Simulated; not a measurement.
Results at the PBE0-D4/def2-TZVP geometry: LUMO energy (PBE/def2-TZVPP) -1.19 eV; HOMO–LUMO gap (B3LYP/def2-TZVPP) 5.96 eV; HOMO energy (PBE0/def2-TZVPP) -6.80 eV.

Each molecule was computed in one conformer, which needn't be the lowest.

(1) Which molecule gave them?
A. `C[S][SbH][CH3]`
B. `O=C1CC[SiH2]1`
C. `[SiH3]C[NH][AlH][SH]`
D. `C[SiH2]B(F)Cl`

## Answers

(1) C. The others give `C[S][SbH][CH3]`: -1.54, 5.27, -6.50; `O=C1CC[SiH2]1`: -2.49, 4.82, -6.64; `C[SiH2]B(F)Cl`: -2.47, 6.46, -8.38.

B3LYP here is the variant with VWN-RPA as its local correlation; programs differ in this.

Wall-clock time of a run on species here: PBE0-D4/def2-TZVP vibrational analysis, 2.2 min. It ran on 4 threads of virtual AMD Turin. Shared host; development build.
